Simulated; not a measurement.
C8H21AlSe⁺, that is Al(SeMe2)Et3 with one electron fewer. Charge 1, multiplicity 2. Geometry PBE-D4/def2-SVP, that of the neutral singlet; atoms count from 1.

```xyz
31

Al    0.416    0.364   -0.243
Se   -1.120   -1.477    0.873
C    -1.780   -2.322   -0.768
C    -2.677   -0.348    1.250
H    -2.075   -1.545   -1.496
H    -2.627   -2.992   -0.529
H    -0.937   -2.911   -1.175
H    -2.887    0.303    0.381
H    -3.547   -0.984    1.495
H    -2.405    0.274    2.123
C    -0.742    1.082   -1.717
C    -0.121    2.331   -2.374
H    -1.759    1.341   -1.338
H    -0.906    0.303   -2.497
H    -0.741    2.751   -3.198
H     0.028    3.151   -1.639
H     0.877    2.113   -2.811
C     1.927   -0.826   -0.808
C     2.459   -1.853    0.204
H     2.759   -0.149   -1.118
H     1.632   -1.341   -1.753
H     3.319   -2.446   -0.180
H     2.799   -1.372    1.146
H     1.680   -2.591    0.502
C     0.608    1.553    1.357
C     1.118    0.923    2.663
H    -0.368    2.064    1.533
H     1.293    2.382    1.056
H     1.198    1.648    3.503
H     0.457    0.101    3.021
H     2.124    0.470    2.536
```

Estimate the Mulliken populations of the heavy atoms from the PBE0/def2-SVP orbitals of the program.


```tsv
atom	charge (e)	spin (α − β)
Al1	0.73	0.10
Se2	-0.06	0.01
C3	-0.20	0.00
C4	-0.20	0.00
C11	-0.41	0.16
C12	-0.13	0.00
C18	-0.35	0.41
C19	-0.12	0.00
C25	-0.40	0.16
C26	-0.11	0.00
```
Mulliken values depend strongly on the basis.

Where does the spin sit?

Summed by element: Al 0.10, Se 0.01, C 0.72, H 0.16, of 1 unpaired in all. Largest on single atoms: C18 0.41, C11 0.16, C25 0.16.

And the Mayer bond orders between heavy atoms (over 0.3)?

Al1–Se2 0.46 (2.64 Å); Al1–C11 0.83 (2.01 Å); Al1–C18 0.68 (2.00 Å); Al1–C25 0.84 (2.00 Å); Se2–C3 1.00 (1.96 Å); Se2–C4 1.00 (1.96 Å); C11–C12 1.07 (1.54 Å); C18–C19 1.09 (1.54 Å); C25–C26 1.07 (1.54 Å).
